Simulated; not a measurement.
Reactions of `[SiH3][O][Sc]([Cl])[Cl]`.

Gas-phase electronic energies from the program, PBE0-D4/def2-TZVP geometries. CBS: MP2 limit from def2 TZ/QZ plus the TZ coupled-cluster correction, frozen cores. This one scheme is used for every species. Functionals use def2-TZVPP. def2 core potentials past Kr. For Ge, In, Sc, Se outer-core shells are correlated without core-valence functions, which leaves a few kJ/mol of doubt a bond. Scalar relativity is left out up to krypton. Each species was taken in one conformer, which may not be the lowest.

```json
{"reaction": "`[SiH3][O][Sc]([Cl])[Cl]` + `[F][Al]([F])[Cl]` → `[Cl][Sc]([Cl])[Cl]` + `[F][Al]([F])[O][SiH3]`", "ωB97M-V (eV)": "-0.09"}
{"reaction": "`[SiH3][O][Sc]([Cl])[Cl]` + `COB(F)S` → `C[O][Sc]([Cl])[Cl]` + `FB(S)O[SiH3]`", "ωB97M-V (eV)": "0.12"}
{"reaction": "`[SiH3][O][Sc]([Cl])[Cl]` + `BN[SiH2]OC` → `C[O][Sc]([Cl])[O][SiH3]` + `BN[SiH2]Cl`", "ωB97M-V (eV)": "0.30"}
{"reaction": "`[SiH3][O][Sc]([Cl])[Cl]` + `[NH2][In]([F])[SH]` → `[NH2][Sc]([Cl])[Cl]` + `[F][In]([SH])[O][SiH3]`", "ωB97M-V (eV)": "0.62"}
{"reaction": "`[SiH3][O][Sc]([Cl])[Cl]` + CH₃OH → `CO[SiH3]` + `[OH][Sc]([Cl])[Cl]`", "ωB97M-V (eV)": "0.18"}
{"reaction": "`[SiH3][O][Sc]([Cl])[Cl]` + `N=C(N)O` → `N/C(O)=N\\[SiH3]` + `[OH][Sc]([Cl])[Cl]`", "ωB97M-V (eV)": "0.38"}
{"reaction": "`[SiH3][O][Sc]([Cl])[Cl]` + `C[O][Ge][F]` → `[F][Ge][O][SiH3]` + `C[O][Sc]([Cl])[Cl]`", "ωB97M-V (eV)": "0.01"}
{"reaction": "`[SiH3][O][Sc]([Cl])[Cl]` + `CC[SiH](Cl)O[SiH3]` → `[SiH3][O][Sc]([Cl])[O][SiH3]` + `CC[SiH](Cl)Cl`", "ωB97M-V (eV)": "0.40"}
{"reaction": "`[SiH3][O][Sc]([Cl])[Cl]` + `CC=[Se]` → `[SiH3]CC=[Se]` + `[OH][Sc]([Cl])[Cl]`", "ωB97M-V (eV)": "1.05"}
{"reaction": "`[SiH3][O][Sc]([Cl])[Cl]` + `C=C1C[SiH2]1` → `C=C1C[SiH]1[SiH3]` + `[OH][Sc]([Cl])[Cl]`", "ωB97M-V (eV)": "1.01"}
```

Problem. Give the CCSD(T)/CBS values in the same order. (Estimate.)

Solution. Computed: -0.06, 0.14, 0.28, 0.66, 0.24, 0.46, 0.03, 0.37, 1.12, 1.03 eV.

Largest T1 diagnostic: 0.016, for `[SiH3]CC=[Se]`.

Wall-clock times of runs on species here (4 to 15 atoms): PBE0-D4/def2-TZVPP single point (27 runs), 0.85 to 26 s each on 2 to 4 threads, plus one NVIDIA H100 GPU for 3 of the runs; PBE0-D4/def2-TZVP vibrational analysis (21 runs), 12 s to 5.3 min each on 2 to 4 threads, plus one NVIDIA H100 GPU for 3 of the runs. They ran on various AMD EPYC and Arm Neoverse processors (where recorded). Some hosts and some GPUs were shared, so the times are rough. The program was a development build.
